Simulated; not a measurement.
Task: Charge is removed step by step from the 6p3/2 level of neutral radium, starting from [Hg] 6p(1/2: 2, 3/2: 4) 7s2. Method: Dirac Kohn-Sham, PBEsol, spin-unpolarised, spherical densities, finite nucleus; Fermi nuclear charge, rms radius 5.7211 fm; computed with a radial shooting solver on a logarithmic mesh with Libxc functionals. At the starting occupation the eigenvalue is -15.121 eV. Estimate the energy to remove one whole electron from this level, the eigenvalue at the end, and how far E(n) bends from a straight line.

Result: Delta-SCF 19.246 eV; final eigenvalue -23.560 eV; the deviation from the straight line is -1.057 eV at 0.5 electron removed, the largest on the grid computed. Slater's transition state (half an electron removed) gives 19.200 eV. Integrating minus the eigenvalue over the occupation (Janak's theorem) gives 19.246 eV. The mean slope of the eigenvalue, de/dn, is 8.44 eV per electron.

Time and hardware: 5 timed runs behind this needed 0.18 to 0.19 s of wall time each (median 0.19 s), on one thread (processor not recorded).
